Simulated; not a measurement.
Cm3+, 93 electrons, occupied as [Rn] 5f6 6d1 (not the ground configuration). Calculated with a radial shooting solver on a logarithmic mesh with Libxc functionals: scalar-relativistic Kohn-Sham, r2SCAN, spin-unpolarised, spherical densities, finite nucleus; meta-GGA in the generalised Kohn-Sham scheme; Fermi nuclear charge, rms radius 5.8153 fm.

Radial electron density D(r) = 4 pi r^2 rho(r):

```
   r/bohr * D(r) (the largest magnitude, 190, reaches the edge; | marks zero)
 0.001758 |               *
 0.002383 |                    *
 0.003229 |                           *
 0.004377 |                                 *
 0.005931 |                                      *
 0.008039 |                                        *
  0.01089 |                                      *
  0.01476 |                                   *
  0.02001 |                                     *
  0.02712 |                                             *
  0.03675 |                                                      *
  0.04981 |                                                   *
  0.06751 |                                           *
  0.09149 |                                                 *
    0.124 |                                                   *
    0.168 |                                    *
   0.2278 |                                   *
   0.3087 |                                    *
   0.4183 |                   *
   0.5669 |            *
   0.7684 |          *
    1.041 |     *
    1.411 |   *
    1.913 | *
    2.592 *
    3.513 *
    4.761 *
    6.453 *
```

D(r) has 4 maxima, at r = 0.00785, 0.0398, 0.112, 0.274 bohr, and minima at 0.0161, 0.0703, 0.196 bohr, inside which lie 1.83, 10.79, 30.15 electrons.

The run behind this needed 0.15 s of wall time on one thread (processor not recorded).
